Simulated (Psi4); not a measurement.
C$_{3}$H$_{5}$, charge +1, singlet, at a GFN2-xTB geometry (a state made from the parent by changing its charge), with bond 4-1 at 1.6 times its length; PBE/def2-SVP (Psi4).

Psi4 was given this input:
```
memory 2 GB

molecule {
1 1
C    -0.69578971    0.49112172   -0.86544132
C     0.08060792   -0.42817460   -0.19409622
C     0.62606567   -0.12076032    1.03333018
H    -1.39428241    0.12855742   -2.41258146
H    -0.89805254    1.47384322   -0.45108347
H     0.26404721   -1.40257071   -0.63580060
H     1.23943974   -0.83337271    1.57453633
H     0.46160994    0.84446042    1.50199580
}

set {
  basis def2-svp
  dft_radial_points 150
}

energy('pbe')
print_variables()
```

It wrote (shortened):

```
   => Loading Basis Set <=

    Name: DEF2-SVP
    Role: ORBITAL
    Keyword: BASIS

         ---------------------------------------------------------
                                   SCF
               by Justin Turney, Rob Parrish, Andy Simmonett
                          and Daniel G. A. Smith
                              RKS Reference
         ---------------------------------------------------------

  ==> Geometry <==

    Molecular point group: c1
    Full point group: C1

    Geometry (in Angstrom), charge = 1, multiplicity = 1:

       Center              X                  Y                   Z               Mass
    ------------   -----------------  -----------------  -----------------  -----------------
         C           -0.690935996682     0.502846880339    -0.847391929703    12.000000000000
         C            0.085461633318    -0.416449439661    -0.176046829703    12.000000000000
         C            0.630919383318    -0.109035159661     1.051379570297    12.000000000000
         H           -1.389428696682     0.140282580339    -2.394532069703     1.007825032230
         H           -0.893198826682     1.485568380339    -0.433034079703     1.007825032230
         H            0.268900923318    -1.390845549661    -0.617751209703     1.007825032230
         H            1.244293453318    -0.821647549661     1.592585720297     1.007825032230
         H            0.466463653318     0.856185580339     1.520045190297     1.007825032230

  Running in c1 symmetry.

  Rotational constants: A =      1.67978  B =      0.34041  C =      0.28305 [cm^-1]
  Rotational constants: A =  50358.56694  B =  10205.31837  C =   8485.67105 [MHz]
  Nuclear repulsion =   63.652278940902391

  Charge       = 1
  Multiplicity = 1
  Electrons    = 22
  Nalpha       = 11
  Nbeta        = 11

  ==> Algorithm <==

  SCF Algorithm Type is DF.
  DIIS enabled.
  MOM disabled.
  Fractional occupation disabled.
  Guess Type is SAD.
  Energy threshold   = 1.00e-06
  Density threshold  = 1.00e-06
  Integral threshold = 1.00e-12

  ==> Primary Basis <==

  Basis Set: DEF2-SVP
    Blend: DEF2-SVP
    Number of shells: 33
    Number of basis functions: 67
    Number of Cartesian functions: 70
    Spherical Harmonics?: true
    Max angular momentum: 2

  ==> DFT Potential <==

   => LibXC <=

    Version 7.1.2
    S. Lehtola, C. Steigemann, M. J. T. Oliveira, and M. A. L. Marques,  SoftwareX 7, 1–5 (2018) (10.1016/j.softx.2017.11.002)

   => Composite Functional: PBE <=

    PBE GGA Exchange-Correlation Functional

    J.P. Perdew et. al., Phys. Rev. Lett., 77(18), 3865-3868, 1996

    Deriv               =              1
    GGA                 =           TRUE
    Meta                =          FALSE

    Exchange Hybrid     =          FALSE
    MP2 Hybrid          =          FALSE

   => Exchange Functionals <=

    1.0000     XC_GGA_X_PBE

   => Correlation Functionals <=

    1.0000     XC_GGA_C_PBE

   => LibXC Density Thresholds  <==

    XC_GGA_C_PBE:  1.00E-12
    XC_GGA_X_PBE:  1.00E-15

   => Molecular Quadrature <=

    Radial Scheme          =       TREUTLER
    Pruning Scheme         =           NONE
    Nuclear Scheme         =       TREUTLER

    Blocking Scheme        =         OCTREE
    BS radius alpha        =              1
    Pruning alpha          =              1
    Radial Points          =            150
    Spherical Points       =            302
    Total Points           =         343676
    Total Blocks           =           2521
    Max Points             =            256
    Max Functions          =             67
    Weights Tolerance      =       1.00E-15

   => Loading Basis Set <=

    Name: (DEF2-SVP AUX)
    Role: JKFIT
    Keyword: DF_BASIS_SCF

  ==> Integral Setup <==

  SCF_SUBTYPE=INCORE selected. In-core MEM_DF algorithm will be used.
  Using in-core AOs.

  ==> MemDFJK: Density-Fitted J/K Matrices <==

    J tasked:                   Yes
    K tasked:                    No
    wK tasked:                   No
    Algorithm:                 Core
    Schwarz Cutoff:           1E-12
    Mask sparsity (%):       0.5792
    Fitting Condition:        1E-10

   => Auxiliary Basis Set <=

  Basis Set: (DEF2-SVP AUX)
    Blend: DEF2-UNIVERSAL-JKFIT
    Number of shells: 105
    Number of basis functions: 315
    Number of Cartesian functions: 367
    Spherical Harmonics?: true
    Max angular momentum: 4

  Minimum eigenvalue in the overlap matrix is 2.6849220752E-03.
  Reciprocal condition number of the overlap matrix is 5.0579851884E-04.
    Using symmetric orthogonalization.

  ==> Pre-Iterations <==

  SCF Guess: Superposition of Atomic Densities via on-the-fly atomic UHF (no occupation information).

   -------------------------
    Irrep   Nso     Nmo
   -------------------------
     A         67      67
   -------------------------
    Total      67      67
   -------------------------

  ==> Iterations <==

                           Total Energy        Delta E     RMS |[F,P]|

   @DF-RKS iter SAD:  -116.35555060478694   -1.16356e+02   0.00000e+00
   @DF-RKS iter   1:  -116.39927397724371   -4.37234e-02   8.60846e-03 ADIIS/DIIS
   @DF-RKS iter   2:  -116.02048093988087    3.78793e-01   1.34647e-02 ADIIS/DIIS
   @DF-RKS iter   3:  -116.61243059846262   -5.91950e-01   1.02580e-03 ADIIS/DIIS
   @DF-RKS iter   4:  -116.60837053491508    4.06006e-03   1.70741e-03 ADIIS/DIIS
   @DF-RKS iter   5:  -116.61655021896367   -8.17968e-03   6.34057e-04 ADIIS/DIIS
   @DF-RKS iter   6:  -116.61788464161208   -1.33442e-03   1.58276e-04 ADIIS/DIIS
   @DF-RKS iter   7:  -116.61794645903822   -6.18174e-05   2.78357e-05 DIIS
   @DF-RKS iter   8:  -116.61794840132231   -1.94228e-06   3.23130e-06 DIIS
   @DF-RKS iter   9:  -116.61794844396819   -4.26459e-08   4.56708e-07 DIIS
  Energy and wave function converged.

  ==> Post-Iterations <==

   Electrons on quadrature grid:
      Ntotal   =   21.9999961715 ; deviation = -3.829e-06

    Orbital Energies [Eh]
    ---------------------

    Doubly Occupied:

[...]
    Virtual:

[...]
    Final Occupation by Irrep:
              A
    DOCC [    11 ]
    NA   [    11 ]
    NB   [    11 ]

  @DF-RKS Final Energy:  -116.61794844396819

   => Energetics <=

    Nuclear Repulsion Energy =             63.6522789409023915
    One-Electron Energy =                -275.6979908715834995
    Two-Electron Energy =                 112.8585015837453085
    DFT Exchange-Correlation Energy =     -17.4307380970323891
    Empirical Dispersion Energy =           0.0000000000000000
    VV10 Nonlocal Energy =                  0.0000000000000000
    Total Energy =                       -116.6179484439681886

Computation Completed

Properties will be evaluated at   0.000000,   0.000000,   0.000000 [a0]

Properties computed using the SCF density matrix

 Multipole Moments:

 ------------------------------------------------------------------------------------
     Multipole            Electronic (a.u.)      Nuclear  (a.u.)        Total (a.u.)
 ------------------------------------------------------------------------------------

 L = 1.  Multiply by 2.5417464519 to convert [e a0] to [Debye]
 Dipole X            :          0.1571907           -0.2840247           -0.1268339
 Dipole Y            :         -0.0777163            0.2526887            0.1749724
 Dipole Z            :          0.2218686           -0.3118834           -0.0900148
 Magnitude           :                                                    0.2341044

 ------------------------------------------------------------------------------------

  Variable Map:
  ----------------------------------------------------------------------------
[...]
  Array Variable Map:
  ----------------------------------------------------------------------------
[...]
[...]
```
